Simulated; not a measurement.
Reactions of `[SiH3]SB1BC1`.

Program: an electronic-structure code. Geometries: PBE0-D4/def2-TZVP. ΔE: electronic, gas phase. CBS: MP2 limit from def2 TZ/QZ plus the TZ coupled-cluster correction, frozen cores. This one scheme is used for every species. DFT in def2-TZVPP. Elements past krypton have def2 core potentials. For Br, Ge, I outer-core shells are correlated without core-valence functions, which leaves a few kJ/mol of doubt a bond. Scalar relativity is left out up to krypton. One conformer a species, not always the lowest. Close contacts that the SMILES don't draw, and that count in the energies: H···B 1.43 Å in `IB1BC1`; H···B 1.49 Å in `BrB1BC1`; H···B 1.43 Å in `B1BC1`.

| reaction | CCSD(T)/CBS(def2) (kcal/mol) |
| --- | --- |
| `[SiH3]SB1BC1` + `C=CF` → `FB1BC1` + `C=CS[SiH3]` | -20.6 |
| `[SiH3]SB1BC1` + `[BH2][Zn][NH2]` → `NB1BC1` + `[BH2][Zn][S][SiH3]` | ? |
| `[SiH3]SB1BC1` + `[AlH2][I]` → `IB1BC1` + `[AlH2][S][SiH3]` | 7.4 |
| `[SiH3]SB1BC1` + `O[SiH](O)Br` → `BrB1BC1` + `O[SiH](O)S[SiH3]` | 7.2 |
| `[SiH3]SB1BC1` + `[OH][GeH3]` → `OB1BC1` + `[SiH3][S][GeH3]` | ? |
| `[SiH3]SB1BC1` + `C[SiH3]` → `B1BC1` + `C[SiH2]S[SiH3]` | -3.5 |

Question: Fill in the missing values. (Estimate.)

Answer: The calculation gave: `[SiH3]SB1BC1` + `[BH2][Zn][NH2]` → `NB1BC1` + `[BH2][Zn][S][SiH3]`: -30.5 kcal/mol; `[SiH3]SB1BC1` + `[OH][GeH3]` → `OB1BC1` + `[SiH3][S][GeH3]`: -18.8 kcal/mol.

Largest T1 diagnostic: 0.016, for `[BH2][Zn][NH2]`.

Wall-clock times of runs on species here (4 to 12 atoms): PBE0-D4/def2-TZVPP single point (19 runs), 0.4 to 4.1 s each; PBE0-D4/def2-TZVP vibrational analysis (19 runs), 4.3 s to 3.6 min each. They ran on 2 to 4 threads of various AMD EPYC, Arm Neoverse and Intel Xeon processors (where recorded). Some hosts were shared with other jobs. The program was a development build.
